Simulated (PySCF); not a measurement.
Ranking problems on computed properties.

Each SMILES stands for a single optimised conformer of the isolated species, non-relativistic unless stated; the electronic structure was computed with PySCF and density fitting.

The conformers computed, where there is a choice (atom-mapped SMILES and torsion angles):
- `[BH2:1][N:2]([SiH3:3])[SiH2:4][Br:5]`: B1–N2–Si4–Br5 -103°
- `[N:1]#[C:2][SiH2:3][CH:4]=[O:5]`: C2–Si3–C4–O5 -179°
- `[CH3:1][N+:2]([CH3:3])([CH3:4])[AlH2-:5][Cl:6]`: C1–N2–Al5–Cl6 179°
- `[CH3:1][C:2]#[N+:3][BH2-:4][C:5]([CH3:6])([CH3:7])[CH2:8][CH2:9][CH3:10]`: N3–B4–C5–C6 -67°, B4–C5–C8–C9 57°, C5–C8–C9–C10 180°

Problem. Rank by lowest singlet excitation, highest first (TDDFT B3LYP/def2-SVPD at PBE0-D3(BJ)/def2-SVP geometries).
A. `F[C@H]1C=C(Cl)C1`
B. `BN([SiH3])[SiH2]Br`
C. `F[Si](CC)(F)CC`
D. `N#C[SiH2]C=O`

Solution. C (7.36 eV), A (6.40 eV), B (6.23 eV), D (3.22 eV).

Problem. Rank by HOMO energy, highest first (B3LYP/def2-SVPD at PBE0-D3(BJ)/def2-SVP geometries).
A. `CC[Si](F)(F)CC`
B. `C[N+](C)(C)[AlH2-][Cl]`
C. `N#C[SiH2]C=O`
D. `F[C@H]1C=C(Cl)C1`

Solution. B (-7.32 eV), D (-7.46 eV), C (-7.68 eV), A (-8.20 eV).

Problem. By how much do the two ends of that ranking differ?

Solution. By 0.88 eV, between `C[N+](C)(C)[AlH2-][Cl]` and `CC[Si](F)(F)CC`.

Problem. Rank by static isotropic polarisability, highest first (B3LYP/def2-SVPD at PBE0-D3(BJ)/def2-SVP geometries).
A. `F[C@H]1C=C(Cl)C1`
B. `CC[Si](F)(F)CC`
C. `C[N+](C)([AlH2-][Cl])C`
D. `CC[O][GeH2][CH3]`
E. `N#C[SiH2]C=O`
F. `BN([SiH3])[SiH2]Br`

Solution. F (96.2 au), C (88.9 au), D (75.2 au), B (73.4 au), A (61.5 au), E (58.0 au).

Problem. Rank by HOMO–LUMO gap, lowest first (B3LYP/def2-SVPD at PBE0-D3(BJ)/def2-SVP geometries).
A. `CC[O][GeH2][CH3]`
B. `[AlH2-]([Cl])[N+](C)(C)C`
C. `N#C[SiH2]C=O`
D. `CC[Si](F)(F)CC`

Solution. C (4.92 eV), B (7.20 eV), A (7.56 eV), D (8.26 eV).

Problem. Rank by lowest triplet excitation (Tamm–Dancoff), highest first (TDA B3LYP/def2-SVPD at PBE0-D3(BJ)/def2-SVP geometries).
A. `C[N+](C)(C)[AlH2-][Cl]`
B. `BN([SiH3])[SiH2]Br`
C. `F[C@H]1C=C(Cl)C1`
D. `N#C[SiH2]C=O`
E. `CC[Si](F)(F)CC`

Solution. E (7.21 eV), A (6.22 eV), B (5.73 eV), C (4.15 eV), D (2.56 eV).

Problem. Give the two extremes of that set in kJ/mol.

Solution. `N#C[SiH2]C=O`: 247 kJ/mol; `CC[Si](F)(F)CC`: 695 kJ/mol.

Problem. Rank by smallest rotational constant, highest first (PBE0-D3(BJ)/def2-SVP).
A. `F[C@H]1C=C(Cl)C1`
B. `[SiH3]N([SiH2]Br)B`
C. `N#C[SiH2]C=O`
D. `CC#[N+][BH2-]C(C)(C)CCC`
E. `C[N+](C)(C)[AlH2-][Cl]`

Solution. C (1.721 GHz), A (1.370 GHz), E (1.295 GHz), B (0.864 GHz), D (0.627 GHz).

Problem. By how much do the two ends of that ranking differ?

Solution. By 1.094 GHz, between `N#C[SiH2]C=O` and `CC#[N+][BH2-]C(C)(C)CCC`.

Wall time of the runs: PBE0-D3(BJ)/def2-SVP geometry optimisation (5 runs, 8 to 28 atoms), 18 s to 5.1 min each; TDDFT B3LYP/def2-SVPD (6 runs, 8 to 17 atoms), 28 s to 4.4 min each. They ran on one thread of Intel Xeon at 2.5 GHz or Intel Xeon at 2.7 GHz (where recorded). Each time covers all that its run computed. Some hosts were shared with other jobs.
